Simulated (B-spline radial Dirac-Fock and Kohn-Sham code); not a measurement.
# X-ray scattering factor of Ac⁴²⁺

System: Ac⁴²⁺ in the configuration [Kr] 4d10 4f1.

Level of theory: configuration-average Dirac-Fock orbitals; a radial B-spline solver. f₀ is the Fourier transform of the spherical electron density, S the Waller-Hartree incoherent function, and s = sin θ/λ.

| s (Å⁻¹) | f₀ | S |
| --- | --- | --- |
| 0 | 47.000 | 0.000 |
| 0.05 | 46.947 | 0.043 |
| 0.1 | 46.787 | 0.170 |
| 0.15 | 46.523 | 0.379 |
| 0.2 | 46.158 | 0.668 |
| 0.25 | 45.695 | 1.030 |
| 0.3 | 45.139 | 1.461 |
| 0.35 | 44.495 | 1.954 |
| 0.4 | 43.770 | 2.502 |
| 0.45 | 42.972 | 3.097 |
| 0.5 | 42.107 | 3.731 |
| 0.6 | 40.211 | 5.089 |
| 0.7 | 38.149 | 6.519 |
| 0.8 | 35.990 | 7.976 |
| 0.9 | 33.797 | 9.423 |
| 1 | 31.629 | 10.839 |
| 1.1 | 29.534 | 12.210 |
| 1.2 | 27.552 | 13.532 |
| 1.4 | 24.029 | 16.030 |
| 1.6 | 21.164 | 18.351 |
| 1.8 | 18.928 | 20.507 |
| 2 | 17.213 | 22.490 |
| 2.5 | 14.306 | 26.643 |
| 3 | 12.127 | 29.744 |
| 3.5 | 10.117 | 32.116 |
| 4 | 8.354 | 34.029 |
| 5 | 6.007 | 36.992 |
| 6 | 4.896 | 39.184 |

f₀ starts at the number of electrons, 47, and has fallen to half at s ≈ 1.44 Å⁻¹. The sum of ⟨r²⟩ over the electrons is 2.896 bohr².

Values without a named source are computed, but for edge energies of neutral atoms, which are taken from tables.
